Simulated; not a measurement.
Calculated with an electronic-structure code (gas phase, PBE0-D4/def2-TZVP geometries, no zero-point term in ΔE). CCSD(T)/CBS is the MP2 limit (def2-TZVPP, def2-QZVPP) plus CCSD(T) − MP2 in def2-TZVPP, frozen cores. This one scheme is used for every species. Functionals use def2-TZVPP. For Ge outer-core shells are correlated without core-valence functions, which leaves a few kJ/mol of doubt a bond. Scalar relativity is left out up to krypton. Each species was taken in one conformer, which may not be the lowest.

`[SiH3][GeH2][SiH2][SiH2][GeH3]` + `C#CO` → `C#C[O][GeH2][SiH3]` + `[SiH3][SiH2][GeH3]`  (cleavage of the Ge–Si bond)

```tsv
level	ΔE (kJ/mol)
r2SCAN0	-6.0
CCSD/CBS(def2)	-5.9
```

What does CCSD(T)/CBS give? (An estimate is asked.)

The program gave: -3.9 kJ/mol. The listed levels differ from it by -2.1, -2.0 kJ/mol.

Largest T1 diagnostic among the species: 0.013.

In def2-TZVPP, CCSD(T) changes the Hartree–Fock value by +26.6 kJ/mol (the triples alone add +1.9 kJ/mol) and MP2 changes it by +24.7 kJ/mol. Leaving LDA and LC-ωPBE aside and taking each functional with its dispersion term where it has one, the values, not all of them listed here, spread over 23.3 kJ/mol, from B2PLYP to HSE06-D4. LDA lies +7.1 kJ/mol from PBE without D4.

CCSD(T)/CBS has its own doubt, a few kJ/mol and more with outer-core shells, so smaller differences from it don't rank the levels.

Wall-clock times of runs on species here (5 to 11 atoms): LC-wPBE/def2-TZVPP single point (3 runs), 0.55 to 4 s each; PBE0-D4/def2-TZVP vibrational analysis (3 runs), 10 s to 4 min each. They ran on 4 threads of Arm Neoverse V2 (where recorded). Some hosts were shared, so the times are rough. The program was a development build.
